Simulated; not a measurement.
Reactions of `F[BH][SnH2][SiH3]`.

Isolated molecules relaxed with PBE0-D4/def2-TZVP; ΔE leaves out vibrations. CBS: MP2 limit from def2 TZ/QZ plus the TZ coupled-cluster correction, frozen cores. This one scheme is used for every species. Double bonds are as drawn, so ΔE can hold a change between cis and trans. DFT in def2-TZVPP. B3LYP here is the variant with VWN-RPA as its local correlation; programs differ in this. Elements past krypton have def2 core potentials. For Ge, Sn outer-core shells are correlated without core-valence functions, which leaves a few kJ/mol of doubt a bond. Scalar relativity is left out up to krypton. One conformer a species, not always the lowest.

```csv
reaction,B3LYP-D4 (kJ/mol),r2SCAN-D4 (kJ/mol),CCSD(T)/CBS(def2) (kJ/mol)
`F[BH][SnH2][SiH3]` + CH₃OH → `OCBF` + `[SiH3][SnH3]`,-22,-24,-17
`F[BH][SnH2][SiH3]` + `[AlH2][O][SiH2]S` → `[AlH2][O][SnH2][SiH3]` + `FB[SiH2]S`,104,105,106
`F[BH][SnH2][SiH3]` + `OC[SiH2]O` → `O[SiH2][SnH2][SiH3]` + `OCBF`,-58,-58,-55
`F[BH][SnH2][SiH3]` + `CC=C(C)C` → `[CH3][SnH2][SiH3]` + `CC(C)=CBF`,-70,-71,-69
`F[BH][SnH2][SiH3]` + `CN[SiH3]` → `CNBF` + `[SiH3][SnH2][SiH3]`,-150,-153,-146
`F[BH][SnH2][SiH3]` + `B/C=N/CN` → `NC/N=C/[SiH3]` + `[BH2][SnH2][BH]F`,65,66,59
`F[BH][SnH2][SiH3]` + `FCCCl` → `[SiH3][SnH2][CH2]Cl` + `FBCF`,-17,-13,-15
`F[BH][SnH2][SiH3]` + `B[N](C)[GeH3]` → `C[N]([GeH3])BF` + `[BH2][SnH2][SiH3]`,6,5,4
`F[BH][SnH2][SiH3]` + `BN(C)[SiH2]C` → `[BH2][SnH2][BH]F` + `C[SiH2]N(C)[SiH3]`,140,142,135
`F[BH][SnH2][SiH3]` + H₂S → `FBS` + `[SiH3][SnH3]`,-97,-102,-92
```

Largest T1 diagnostic: 0.015, for `[BH2][SnH2][BH]F`.

Wall-clock times of runs on species here (3 to 16 atoms): PBE0-D4/def2-TZVPP single point (28 runs), 0.25 to 6.5 s each on 2 to 4 threads, plus one NVIDIA H100 GPU for one of the runs; PBE0-D4/def2-TZVP vibrational analysis (21 runs), 2.9 s to 3.7 min each on 2 to 4 threads, plus one NVIDIA H100 GPU for 2 of the runs. They ran on various AMD EPYC, Arm Neoverse and Intel Xeon processors (where recorded). Some hosts and some GPUs were shared, and the program was a development build.
